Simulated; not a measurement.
Numerical settings for neutral radon, [Rn]. All-electron calculation, scalar-relativistic Kohn-Sham, PBE, spin-unpolarised, spherical densities, point nucleus. Program: a radial shooting solver on a logarithmic mesh with Libxc functionals. The defaults (mesh step 0.008 in ln r, mesh end at 40 bohr or more with all orbitals vanishing there, Anderson mixing 0.5 over 9 steps, residual threshold near 1e-9 with the energy settled to 1e-9 hartree or 1e-11 of itself, here a cap of 55 iterations) give E = -23556.597 hartree and 6p at -7.715 eV in 14 iterations. Run on one thread of a shared host, so times are rough (Arm Neoverse V2): 0.16 s of CPU time, 0.16 s wall, 14 iterations on 2728 mesh points. Changes against that run (0 stands for a change within the tolerance of the run):

setting                    iterations         converged  E (mhartree)  e(6p) (meV)  CPU (s)
mesh step in ln r 0.03             14               yes       +0.0131            0     0.05
mesh step in ln r 0.02             14               yes     +0.000777            0     0.07
mesh step in ln r 0.08              2                no      diverged            -     0.01
mesh end (bohr) 1                  14  level above zero     +4.71e+05    +1.25e+06     0.14
mesh end (bohr) 8                  14               yes         +1.37        +64.2     0.15
residual threshold 1e-16           55                no             0            0      0.3
residual threshold 0.01             9               yes             0       +0.695     0.12
mixing 1.5                         13               yes             0            0     0.16
linear mixing, mixing 1            55                no     +5.19e+05    -1.18e+06      2.1
linear mixing, mixing 0.2          55                no      -0.00175      -0.0192     0.53
mixing history 3                   15               yes             0            0     0.16
iteration cap 2                     2                no         +22.1    -5.47e+03     0.04

Settled on a wrong energy, with an occupied level pushed above zero by the early mesh end: mesh end (bohr) 1 (+471 hartree). Apart from these: settings that end as converged yet miss the energy by more than 1 mhartree: mesh end (bohr) 8 (+0.00137 hartree). A mesh that ends early acts as a hard wall.
